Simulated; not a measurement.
Gas-phase reaction R1 + R2 → P1 + P2, each structure at its B3LYP-D3(BJ)/def2-SVP stationary point, reached from a drawn start (curvature not checked).
R1: C8H20O4Si (SMILES CCO[Si](OCC)(OCC)OCC), charge 0, multiplicity 1.
R2: O atom, charge 0, multiplicity 3.
P1, C6H16O4Si (SMILES CCO[Si](O)(OCC)OCC) (charge 0, multiplicity 1):
```xyz
27

O     -0.01094    -1.84909    -1.64704
Si    -0.09963    -0.51945    -0.67062
O      0.02152     0.79883    -1.65118
C     -0.21831     2.13774    -1.23820
C     -0.25965     3.03852    -2.45733
O      1.09679    -0.66451     0.45222
C      2.44333    -1.02568     0.18122
C      3.07866    -1.58541     1.43966
O     -1.50503    -0.36202     0.17061
C     -1.87281    -1.11583     1.31694
C     -3.00776    -0.41329     2.03708
H     -0.38271    -1.74435    -2.53033
H     -1.17012     2.19183    -0.68048
H      0.58288     2.46237    -0.54785
H      0.69144     2.98536    -3.00971
H     -1.06796     2.72831    -3.13773
H     -0.43436     4.08516    -2.16135
H      2.47821    -1.77079    -0.63349
H      2.99886    -0.13434    -0.16546
H      3.03910    -0.84501     2.25380
H      4.13261    -1.85024     1.25856
H      2.54333    -2.48848     1.77182
H     -1.00121    -1.23244     1.98508
H     -2.18556    -2.13026     1.00594
H     -3.32321    -0.99029     2.92098
H     -2.69234     0.58854     2.36803
H     -3.87492    -0.29540     1.36874
```
P2: C2H4O (SMILES CC=O), charge 0, multiplicity 1.

```tsv
level	reaction energy (eV)	cost
HF/cc-pV(D+d)Z	-1.992	-
HF/cc-pV(T+d)Z	-2.185	-
PBE/def2-TZVPP	-4.677	×1
r2SCAN/def2-TZVPP	-4.274	×2
B3LYP/def2-TZVPP	-4.363	×2
PBE0/def2-TZVPP	-4.204	×2
wB97X-V/def2-TZVPP	-4.151	×3
wB97M-V/def2-TZVPP	-4.222	×3
MP2/cc-pV(D+d)Z	-3.956	-
MP2/cc-pV(T+d)Z	-4.351	×2
SCS-MP2/cc-pV(D+d)Z	-3.840	-
SCS-MP2/cc-pV(T+d)Z	-4.254	-
CCSD/cc-pV(D+d)Z	-3.565	-
CCSD(T)/cc-pV(D+d)Z	-3.663	×100*
```

P less R. No zero-point or thermal terms; singlets are restricted closed shells; open shells are unrestricted; no spin–orbit coupling. One arrangement of each flexible species, with no search for the lowest.

Frozen-core correlation throughout.

Codes used: the program with Gaussian orbitals. No computed number here is a measurement.

Costs are rough ratios of core time to PBE/def2-TZVPP (about 80 s over the structures, on one shared machine); a dash marks a level with no comparable run of its own. A star marks coupled-cluster runs past 200 virtual orbitals, where the program's memory plan changes under this machine's limit, so their costs aren't comparable with smaller runs.
